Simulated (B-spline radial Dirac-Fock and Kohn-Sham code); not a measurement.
**M3 emission of No⁶⁺**

System: nobelium as No⁶⁺, configuration [Rn] 5f10.

Input file task.json (cfg lists n, l and occupation; rrms is the nuclear radius in fm):

```json
{"items": [{
  "Z": 102,
  "q": 6,
  "cfg": [[1, 0, 2], [2, 0, 2], [2, 1, 6], [3, 0, 2], [3, 1, 6], [3, 2, 10], [4, 0, 2], [4, 1, 6], [4, 2, 10], [4, 3, 14], [5, 0, 2], [5, 1, 6], [5, 2, 10], [5, 3, 10], [6, 0, 2], [6, 1, 6]],
  "A": 259,
  "rrms": 5.8989,
  "do": ["binding", "quiet", "decay"],
  "holes": ["K", "L1", "L2", "L3", "M1", "M2", "M3", "M4", "M5", "N1", "N2", "N3", "N4", "N5", "N6", "N7"]
}]}
```

Launch: `python xray_run.py task.json out`

Calculated with a B-spline atomic structure program, using independent-particle rates on relativistic LDA orbitals of the hole state (multipoles up to L = 3, Coulomb Auger matrix elements, transition energies from Dirac-Fock).

| line | multipole | energy (eV) | width (meV) | share (%) |
| --- | --- | --- | --- | --- |
| M3-M4 | E1 | 681.6 | 0.199 | 0.0762 |
| M3-M5 | E1 | 967.1 | 5.56 | 2.12 |
| M3-N1 | E1 | 3609.2 | 42.2 | 16.1 |
| M3-N2 | E2 | 3817.3 | 0.161 | 0.0616 |
| M3-N3 | E2 | 4239.0 | 0.139 | 0.0533 |
| M3-N4 | E1 | 4563.9 | 18.9 | 7.21 |
| Mγ | E1 | 4637.9 | 137 | 52.5 |
| M3-N6 | E2 | 5067.4 | 0.427 | 0.163 |
| M3-N7 | E2 | 5087.5 | 2.55 | 0.974 |
| M3-O1 | E1 | 5220.2 | 11.4 | 4.37 |
| M3-O3 | E2 | 5418.9 | 0.0431 | 0.0165 |
| M3-O4 | E1 | 5551.1 | 4.70 | 1.80 |
| M3-O5 | E1 | 5567.7 | 35.2 | 13.5 |
| M3-P1 | E1 | 5658.8 | 2.60 | 0.993 |
| M3-O7 | E2 | 5718.1 | 0.200 | 0.0764 |

The listed lines hold 100.0 % of the radiative rate. The radiative width is 0.262 eV in the length form and 0.261 eV in the velocity form; the two differ because the transition energies are not eigenvalue differences of the potential that gave the orbitals.
